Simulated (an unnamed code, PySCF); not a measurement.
Energy difference R1 + R2 → P1, each structure at its B3LYP-D3(BJ)/def2-TZVP stationary point, reached from a drawn start (curvature not checked).
P1: C6H10 (SMILES C1=CCCCC1), charge 0, multiplicity 1.
R1, C4H6 (SMILES C=CC=C) (charge 0, multiplicity 1):
```json
[
 {"atom": "C", "x (Å)": "1.7095", "y (Å)": "0.2094", "z (Å)": "-0.6556"},
 {"atom": "C", "x (Å)": "0.6931", "y (Å)": "-0.1829", "z (Å)": "0.1140"},
 {"atom": "C", "x (Å)": "-0.6931", "y (Å)": "0.1829", "z (Å)": "-0.1140"},
 {"atom": "C", "x (Å)": "-1.7095", "y (Å)": "-0.2094", "z (Å)": "0.6556"},
 {"atom": "H", "x (Å)": "1.5503", "y (Å)": "0.8419", "z (Å)": "-1.5213"},
 {"atom": "H", "x (Å)": "2.7280", "y (Å)": "-0.0886", "z (Å)": "-0.4469"},
 {"atom": "H", "x (Å)": "0.8887", "y (Å)": "-0.8174", "z (Å)": "0.9741"},
 {"atom": "H", "x (Å)": "-0.8887", "y (Å)": "0.8174", "z (Å)": "-0.9741"},
 {"atom": "H", "x (Å)": "-2.7280", "y (Å)": "0.0886", "z (Å)": "0.4469"},
 {"atom": "H", "x (Å)": "-1.5503", "y (Å)": "-0.8419", "z (Å)": "1.5213"}
]
```
R2: C2H4 (SMILES C=C), charge 0, multiplicity 1.

P less R. No zero-point or thermal terms. One arrangement of each flexible species, with no search for the lowest.

Frozen-core correlation throughout.

The values were computed with the unnamed code; PySCF for M06-2X and the D3/D4 terms. All values are computed, each at the level named.

```json
[
 {"level": "HF/cc-pVQZ", "reaction energy (eV)": "-1.511"},
 {"level": "SVWN5/def2-TZVPP", "reaction energy (eV)": "-2.690"},
 {"level": "BLYP-D4/def2-TZVPP", "reaction energy (eV)": "-1.494"},
 {"level": "B97M-V/def2-TZVPP", "reaction energy (eV)": "-1.905"},
 {"level": "B3LYP-D3(BJ)/def2-TZVPP", "reaction energy (eV)": "-1.733"},
 {"level": "M06-2X/def2-TZVPP", "reaction energy (eV)": "-2.004"},
 {"level": "CAM-B3LYP/def2-TZVPP", "reaction energy (eV)": "___"},
 {"level": "B2PLYP-D3(BJ)/def2-TZVPP", "reaction energy (eV)": "___"},
 {"level": "CCSD(T)/cc-pVDZ", "reaction energy (eV)": "___"}
]
```

Q: What belongs in the gaps?

A: 
- CAM-B3LYP/def2-TZVPP, reaction energy (eV): -1.836
- B2PLYP-D3(BJ)/def2-TZVPP, reaction energy (eV): -1.836
- CCSD(T)/cc-pVDZ, reaction energy (eV): -2.018
